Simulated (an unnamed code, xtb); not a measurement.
One start relaxed at several levels (xtb for GFN2-xTB, else the unnamed code in def2-TZVP; the unnamed code runs restricted): AlBCl4, start arrangement: two monomers face to face.

```xyz
6

Al    -0.4713    -0.9990    -1.0515
B      0.4713     0.9990     1.0515
Cl    -0.5890     0.6416    -2.5573
Cl    -0.3536    -2.6395     0.4544
Cl    -1.2950     1.3194     1.5386
Cl     2.2375     0.6785     0.5643
```
Charge 0, spin multiplicity 1.

The start has about C2v symmetry, which a relaxation tends to keep; saddle points are then followed down their imaginary modes, and whether a run stops on one can hang on numerical noise. Bonds are judged by distance (1.2 times the sum of covalent radii, 1.32 for bridging hydrogen, 1.5 where pieces are held stiffly; atoms across a flat four-ring of two O, N, S or halogen bridges, and doubly bridged s-block atoms, are not joined).

```csv
level,first stationary point,lowering from it (kcal/mol),final structure,point group,Al–B bonds (Å),Al–Cl bonds (Å),B–Cl bonds (Å),lowest mode (cm⁻¹),"rough cost (core-s, shared machine)"
GFN2-xTB,"first-order saddle, 25i cm⁻¹",2.6,"planar, 5 bonds (1 Al with 3 neighbours, 1 B with 3 neighbours, 4 Cl with 1 neighbour) Cl[B](Cl)[Al]([Cl])[Cl]",C2v,2.109,2.029,1.716,24,-
PBE0-D3(BJ),very flat minimum (lowest mode 8 cm⁻¹; its symmetry is not resolved),0.0,"three-dimensional, 5 bonds (1 Al with 3 neighbours, 1 B with 3 neighbours, 4 Cl with 1 neighbour) Cl[B](Cl)[Al]([Cl])[Cl]",C2v,2.112,2.087,1.745,8,300
```

GFN2-xTB: Another start of this set ends 0.19 kcal/mol lower at this level (three-dimensional, 6 bonds (1 Al with 4 neighbours, 1 B with 3 neighbours, 3 Cl with 1 neighbour, 1 Cl with 2 neighbours); Cs).
